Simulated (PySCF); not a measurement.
A species of formula C5H7FOSi has this rotational fingerprint, computed with PBE0/def2-SVPD in PySCF (dipole) on a GFN2-xTB geometry, gas phase:

```
Rotational constants : A = 5383, B = 859.0, C = 783.7 MHz
Dipole components    : |μa| = 1.13 D, |μb| = 1.29 D, |μc| = 0.78 D
Inertial defect      : -37.32 u·Å²
κ                    : -0.97
```

Question: Which structure is it? (One computed conformer of each.)
A. `[CH:1]#[C:2][Si@@H:3]([CH3:4])[C@@H:5]([F:6])[CH:7]=[O:8]` with C2–Si3–C5–F6 56°, Si3–C5–C7–O8 70°
B. `[F:1][CH2:2][Si@H:3]1[CH:4]=[CH:5][CH:6]=[CH:7][O:8]1` with F1–C2–Si3–C4 82°, C2–Si3–C4–C5 124°, C4–C5–C6–C7 -5°, C6–C7–O8–Si3 9°, C2–Si3–O8–C7 -135°
C. `[CH:1]#[C:2][Si@@H:3]([CH3:4])[C@H:5]([F:6])[CH:7]=[O:8]` with C2–Si3–C5–F6 69°, Si3–C5–C7–O8 -73°
D. `[F:1][C:2]1=[CH:3][C@@H:4]([O:5][SiH3:6])[CH:7]=[CH:8]1` with C3–C4–O5–Si6 160°

Answer: D. It is FC1=C[C@@H](O[SiH3])C=C1, a near-prolate asymmetric top, point group C1. The candidates at the same level (rigid rotor, commonest isotopes):

```tsv
SMILES	A (MHz)	B (MHz)	C (MHz)	μa (D)	μb (D)	μc (D)	Δ (u·Å²)	point group	rotor
C#C[Si@@H](C)[C@@H](F)C=O	2446	1208	865.7	1.90	0.43	0.10	-41.15	C1	asymmetric top
C#C[Si@@H](C)[C@H](F)C=O	1743	1341	1187	1.46	0.21	0.90	-241.15	C1	asymmetric top
FC[Si@H]1C=CC=CO1	3880	1108	925.4	1.86	0.20	0.77	-40.13	C1	asymmetric top
FC1=C[C@@H](O[SiH3])C=C1	5383	859.0	783.7	1.13	1.29	0.78	-37.32	C1	near-prolate asymmetric top
```

`C#C[Si@@H](C)[C@@H](F)C=O` has A 55 % too low; `FC[Si@H]1C=CC=CO1` has B 29 % too high; `C#C[Si@@H](C)[C@H](F)C=O` has A 68 % too low. No structure here is proved a minimum.

Timing: 4 timed runs behind this (TDDFT PBE0/def2-SVPD; inputs of 15 atoms) took 43 s to 2.2 min of wall time each, on one thread of Arm Neoverse V1 or Intel Xeon at 2.5 GHz. The hosts were shared with other jobs.
